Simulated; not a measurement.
Reactions of CH4ClFOSeTi (`C[Se][Ti]([OH])([F])[Cl]`).

Gas-phase electronic energies from the program, PBE0-D4/def2-TZVP geometries. CCSD(T)/CBS is the MP2 limit (def2-TZVPP, def2-QZVPP) plus CCSD(T) − MP2 in def2-TZVPP, frozen cores. This one scheme is used for every species. DFT in def2-TZVPP. Triplets are unrestricted, without spin–orbit coupling. def2 core potentials past Kr. For Se, Ti, Zr outer-core shells are correlated without core-valence functions, which leaves a few kJ/mol of doubt a bond. Scalar relativity is left out up to krypton. One conformer a species, not always the lowest.

```
                                                                                                         reaction  PBE-D4 (eV)  MP2/CBS(def2) (eV)  ωB97X-V (eV)  CCSD(T)/CBS(def2) (eV)
                                          `C[Se][Ti]([OH])([F])[Cl]` + HCl → `[OH][Ti]([F])([Cl])[Cl]` + `C[SeH]`        -0.39               -0.30         -0.52                   -0.36
                                          `C[Se][Ti]([OH])([F])[Cl]` + H₂O → `[OH][Ti]([OH])([F])[Cl]` + `C[SeH]`        -0.15                0.03         -0.36                   -0.11
                                          `C[Se][Ti]([OH])([F])[Cl]` + H₂S → `[OH][Ti]([F])([SH])[Cl]` + `C[SeH]`         0.12                0.22          0.07                    0.17
                                      `C[Se][Ti]([OH])([F])[Cl]` → `[CH2]` (triplet) + `[OH][Ti]([F])([Cl])[SeH]`         4.57                4.68          4.56                    4.51
                                        `C[Se][Ti]([OH])([F])[Cl]` + H₂Se → `[OH][Ti]([F])([Cl])[SeH]` + `C[SeH]`         0.05                0.08          0.01                    0.06
                                               `C[Se][Ti]([OH])([F])[Cl]` + H–F → `C[Se][Ti]([OH])([F])[F]` + HCl        -0.17                0.09         -0.25                   -0.04
                                               `C[Se][Ti]([OH])([F])[Cl]` + H₂ → `[OH][Ti]([F])([Cl])[SeH]` + CH₄        -0.69               -0.64         -0.77                   -0.71
                        `C[Se][Ti]([OH])([F])[Cl]` + dichlorosilane → `C[SiH](Cl)Cl` + `[OH][Ti]([F])([Cl])[SeH]`        -0.61               -0.59         -0.64                   -0.59
                                  `C[Se][Ti]([OH])([F])[Cl]` + `FB[SeH]` → `[OH][Ti]([F])([Cl])[SeH]` + `C[Se]BF`         0.00                0.03         -0.02                    0.02
`C[Se][Ti]([OH])([F])[Cl]` + `[OH][Zr]([OH])([OH])[SH]` → `C[O][Zr]([OH])([OH])[SH]` + `[OH][Ti]([F])([Cl])[SeH]`         0.42                0.55          0.38                    0.47
```

Largest T1 diagnostic: 0.025, for `[OH][Ti]([F])([SH])[Cl]`, so its coupled-cluster energy is less sure.

Wall times of runs on species here (2 to 12 atoms): PBE-D4/def2-TZVPP single point (21 runs), 0.1 to 8.5 s each on 2 to 4 threads, plus one NVIDIA H100 GPU for 2 of the runs; CCSD(T)/def2-QZVPP single point (8 runs), 0.15 to 8 s each on 2 threads; CCSD(T)/def2-TZVPP single point (21 runs), 0.1 s to 4.5 min each on 2 to 4 threads, plus one NVIDIA H100 GPU for 5 of the runs; PBE0-D4/def2-TZVP vibrational analysis (17 runs), 0.15 s to 3.4 min each on 2 to 4 threads, plus one NVIDIA H100 GPU for one of the runs. They ran on various AMD EPYC, Arm Neoverse and Intel Xeon processors (where recorded). Some hosts and some GPUs were shared, so the times are rough. The program was a development build.
